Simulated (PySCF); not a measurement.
**What settings do to a single point of Lu(HCOO)3**

The sound run of Lu(HCOO)3 (singlet in the valence; each metal's 4f electrons, 14 of them, lie in its core potential, out of spins and levels) uses PySCF 2.14.0, RKS B3LYP, Lu lcecp-1-SVP with ECP60, O def2-SVP, C def2-SVP, H def2-SVP; non-relativistic Hamiltonian with scalar-relativistic core potentials where named; density fitting; no spin-orbit coupling, grid (50, 194), threshold 1e-8 Eh and 55 cycles, at the relaxed geometry:

```xyz
13

Lu    0.0000    0.0000    0.0000
O     1.9979    0.4288    1.0149
O     1.9979   -0.4288   -1.0149
C     2.6227    0.0000    0.0000
H     3.7322    0.0000    0.0000
O    -1.3703    1.5158    1.0149
O    -0.6276    1.9446   -1.0149
C    -1.3113    2.2713    0.0000
H    -1.8661    3.2322    0.0000
O    -0.6276   -1.9446    1.0149
O    -1.3703   -1.5158   -1.0149
C    -1.3113   -2.2713    0.0000
H    -1.8661   -3.2322    0.0000
```

There Lu1 has a Mulliken charge of 1.04 e and the dipole about the centre of mass is 0.00 D. Each run below changes one thing and starts from free metal ions and neutral atoms unless it says otherwise; with 55 cycles, smearing, a level shift and second-order steps follow where DIIS fails, and their cycles count. Energy shifts count from the sound run. On f atoms grids over 110 angular points are at least (60, 302).

```tsv
change	outcome	cycles	energy shift (eV)	largest force component (eV/Å)	charge on Lu1 (e)	dipole about the centre of mass (D)
all coordinates × 0.94	converged	8	2.39	6.42	0.86	0.00
charge changed by +4, spin kept, limit 79 cycles	converged	36	–	3.48	1.45	0.73
grid (15, 26)	converged	10	2.63	3.80	1.09	0.08
start from a density of up to 30 smeared cycles (not counted)	converged	6	0.0000	0.01	1.04	0.00
```

Question: How does the run with this change end: threshold 0.001?

Answer: outcome converged, cycles 5, energy shift (eV) 0.0003, largest force component (eV/Å) 0.02, charge on Lu1 (e) 1.04, dipole about the centre of mass (D) 0.00.

Unsound on purpose, so not properties of the compound: charge changed by +4, spin kept, limit 79 cycles; grid (15, 26).

Forces carry noise of the integration grid, about 0.01 to 0.03 eV/Å.

An lcecp potential fixes the number of 4f electrons, so in runs with it no electron can move into or out of that shell.

Cost: 7 timed runs behind this (inputs of 13 atoms) took 7.3 s to 2.6 min of wall time each (median 9.9 s), on 4 threads of Arm Neoverse V1. The hosts were shared, so the times are rough.
